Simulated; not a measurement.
The numbers below are computed, except where a source is named.
Question: Cf, configuration [Rn] 5f10 7s2. Level of theory: scalar-relativistic Kohn-Sham, r2SCAN, spin-polarised, spherical densities, finite nucleus; open shells are filled with parallel spins first (spin-orbit coupling, left out, can overturn this in heavy ions); meta-GGA in the generalised Kohn-Sham scheme; Fermi nuclear charge, rms radius 5.84 fm (estimated from 0.836 A^(1/3) + 0.57 fm) (a radial shooting solver on a logarithmic mesh with Libxc functionals). Some entries of the table are withheld. Estimate them.

| orbital | occ. | eigenvalue (eV) | <r^2> (bohr^2) |
|---|---|---|---|
| 1s down | 1 | -135632.2 | 0.0002180 |
| 1s up | 1 | -135632.2 | 0.0002180 |
| 2s down | 1 | -26033.12 | 0.003226 |
| 2s up | 1 | -26033.12 | 0.003226 |
| 2p up | 3 | -21115.86 | 0.002992 |
| 2p down | 3 | -21115.86 | 0.002992 |
| 3s up | 1 | -6720.283 | 0.02067 |
| 3s down | 1 | -6719.540 | 0.02067 |
| 3p up | 3 | -5371.153 | 0.02277 |
| 3p down | 3 | -5370.364 | 0.02277 |
| 3d up | 5 | -4308.544 | 0.01910 |
| 3d down | 5 | -4307.942 | 0.01910 |
| 4s up | 1 | -1782.246 | 0.09406 |
| 4s down | 1 | -1781.910 | 0.09409 |
| 4p up | 3 | -1341.339 | 0.1116 |
| 4p down | 3 | -1341.138 | 0.1116 |
| 4d up | 5 | -934.6331 | 0.1210 |
| 4d down | 5 | -934.3723 | 0.1210 |
| 4f up | 7 | -518.9049 | 0.1160 |
| 4f down | 7 | -518.3065 | 0.1159 |
| 5s up | 1 | -407.3770 | 0.3916 |
| 5s down | 1 | -405.3622 | 0.3898 |
| 5p up | 3 | -268.1879 | 0.5019 |
| 5p down | 3 | -265.3851 | 0.4996 |
| 5d up | 5 | -130.4895 | 0.6811 |
| 5d down | 5 | -127.1414 | 0.6793 |
| 6s up | 1 | -58.6215 | 1.900 |
| 6s down | 1 | -56.0349 | 1.940 |
| 6p up | 3 | -25.8009 | 3.057 |
| 6p down | 3 | -24.1591 | 3.167 |
| 5f up | 7 | (1) | 1.733 |
| 7s up | 1 | -4.1441 | 17.67 |
| 7s down | 1 | -3.9519 | 18.81 |
| 5f down | 3 | (2) | 1.982 |
| 6d up | 0 | (3) | 14.96 |
| 7p down | 0 | (4) | 36.17 |
| 7p up | 0 | (5) | 33.21 |
| 6d down | 0 | (6) | 18.19 |

Answer: 
(1) 5f up eigenvalue (eV): -5.4429
(2) 5f down eigenvalue (eV): -2.4299
(3) 6d up eigenvalue (eV): -0.7522
(4) 7p down eigenvalue (eV): -0.6288
(5) 7p up eigenvalue (eV): -0.6244
(6) 6d down eigenvalue (eV): -0.3925

The run behind this took 0.58 s of wall time on one thread (processor not recorded).
